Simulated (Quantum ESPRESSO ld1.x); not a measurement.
Task: The francium ion Fr46+, configuration [Kr] 4d5. Method: non-relativistic Kohn-Sham, LDA (Slater exchange, VWN5 correlation), spin-unpolarised, spherical densities, point nucleus; relativity is left out, which matters for an element this heavy; computed with ld1.x of Quantum ESPRESSO 7.5. Some entries of the table are withheld. Estimate them.

| orbital | occ. | eigenvalue (Ry) | r(max) (bohr) | <r^2> (bohr^2) |
|---|---|---|---|---|
| 1s | 2 | -6728.4757 | 0.012 | 0.0004043 |
| 2s | 2 | -1285.4086 | (1) | 0.006230 |
| 2p | 6 | -1246.9105 | 0.049 | 0.004580 |
| 3s | 2 | (2) | 0.169 | 0.03693 |
| 3p | 6 | -414.2916 | 0.159 | 0.03370 |
| 3d | 10 | (3) | 0.124 | 0.02554 |
| 4s | 2 | -201.4701 | 0.353 | 0.1424 |
| 4p | 6 | -193.2775 | 0.347 | 0.1399 |
| 4d | 5 | (4) | 0.328 | (5) |

Result: 
(1) 2s r(max) (bohr): 0.063
(2) 3s eigenvalue (Ry): -432.3863
(3) 3d eigenvalue (Ry): -380.8415
(4) 4d eigenvalue (Ry): -178.6133
(5) 4d <r^2> (bohr^2): 0.1312

Run time: the run behind this took 1.2 s on one thread (processor not recorded).
